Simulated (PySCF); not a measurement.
Input for PySCF:
```python
from pyscf import gto, scf, dft

mol = gto.M(
    atom='''
Br   -0.00000000   -0.00000000   -0.04027692
H     0.00000000    0.00000000    1.40969227
''',
    basis='cc-pvtz',
    charge=1,
    spin=1,
    verbose=4,
)

mf = dft.UKS(mol)
mf.xc = 'pbe0'
mf.kernel()
```

Task: What does this run give for the <S^2>, number of basis functions, Mulliken (on the basis functions themselves) charges in atom order, HOMO energy?

Result: 
```json
{
  "<S^2>": "0.754",
  "number_of_basis_functions": "57",
  "Mulliken (on the basis functions themselves) charges in atom order": "Br1 0.75, H2 0.25",
  "HOMO energy": "-17.59 eV"
}
```

These values belong to the state on which the SCF converged, which isn't shown to be the lowest.
